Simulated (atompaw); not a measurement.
What the settings do to the PAW (atompaw) potential of lutetium (Lu)

Base potential:

- Element: lutetium
- Generator: atompaw 4.2.0.5
- Type: PAW
- Functional: PBE
- Relativity: scalar-relativistic
- Frozen core: [Kr] 4d10
- Valence charge: 25
- Reference configuration: 4f14 5s2 5p6 5d2 6s1 6p0
- Partial waves: 5s (bound): rc 1.70 bohr; 6s (bound): rc 2.80 bohr; 5p (bound): rc 2.35 bohr; 6p (bound, empty): rc 2.80 bohr; 5d (bound): rc 2.80 bohr; 5d channel at 3.15 Ry: rc 2.80 bohr; 4f (bound): rc 1.00 bohr; 4f channel at 2.45 Ry: rc 1.00 bohr
- Local potential: vpsmatchnc scheme with l = 4 at 0 Ry, radius 1.85 bohr
- Core correction: smooth core density matched at 2.55 bohr
- Augmentation charge: besselshape compensation charge, radius 2.20 bohr; PAW radius 2.80 bohr; waves and projectors: custom rrkj gramschmidtortho

Cutoffs, loose and tight: the cutoffs (Ry, on a coarse ladder) from which the occupation-weighted sum of valence levels, in a spherical-Bessel basis at the reference potential, stays within 10 and 1 mRy of its value at 400 Ry. They see the waves, projectors and local potential, not the compensation charge or the core. A dash means not determined.

A true bound ghost makes a file unfit for plane-wave use even where its test errors are small: the radial tests pick states by their node count and pass the ghost by.

Cutoffs are not given where the Bessel-basis levels miss the radial ones by over 6 mRy, ghosts where they miss by over 20 mRy; a channel whose overlap is not positive is not tested.

```tsv
change	outcome	cutoff, loose	cutoff, tight	bound ghosts
base	generated	230 Ry	over 300 Ry	none
augmentation sinc compensation charge, radius 2.20 bohr; PAW radius 2.80 bohr; waves and projectors: custom rrkj gramschmidtortho	generated	230 Ry	over 300 Ry	none
augmentation besselshape compensation charge, radius 2.20 bohr; PAW radius 2.80 bohr; waves and projectors: custom rrkj vanderbiltortho	generated	230 Ry	over 300 Ry	none
reference 4f14 5s2 5p6 5d1 6s1 6p0	generated	230 Ry	over 300 Ry	s
core correction smooth core density matched at 2.56 bohr	generated	230 Ry	over 300 Ry	none
local potential vpsmatchnc scheme with l = 4 at 0 Ry, radius 1.54 bohr	generated	230 Ry	over 300 Ry	s
wave 4f channel at 2.45 Ry: rc 1.00 bohr becomes 4f channel at 0.43 Ry: rc 1.00 bohr	generated	230 Ry	over 300 Ry	none
```

Question: What comes out with this change to the base: augmentation besselshape compensation charge, radius 2.20 bohr; PAW radius 2.80 bohr; waves and projectors: custom polynom2 7 10 vanderbiltortho?

Answer: outcome: generated; bound ghosts: not determined.

Question: What comes out with this change to the base: wave 6p (bound): rc 2.80 bohr becomes 6p (bound): rc 2.60 bohr?

Answer: outcome: failed: atompaw: The overlap operator has at least one negative eigenvalue!. Cause: the overlap operator built from these waves and projectors is not positive definite.

Question: What comes out with this change to the base: all radii scaled by about 1.30 (s 2.22, p 3.06, d 3.66, f 1.30 bohr); local potential vpsmatchnc scheme with l = 4 at 0 Ry, radius 2.42 bohr; augmentation besselshape compensation charge, radius 2.88 bohr; PAW radius 3.66 bohr; waves and projectors: custom rrkj gramschmidtortho; core correction smooth core density matched at 3.34 bohr?

Answer: outcome: generated; cutoff, loose: 120 Ry; cutoff, tight: 180 Ry; bound ghosts: none.

Run times: 10 timed runs behind this (1 unconverged or failed) lasted 9.8 to 89 s of wall time each (median 84 s), on one thread (processor not recorded).
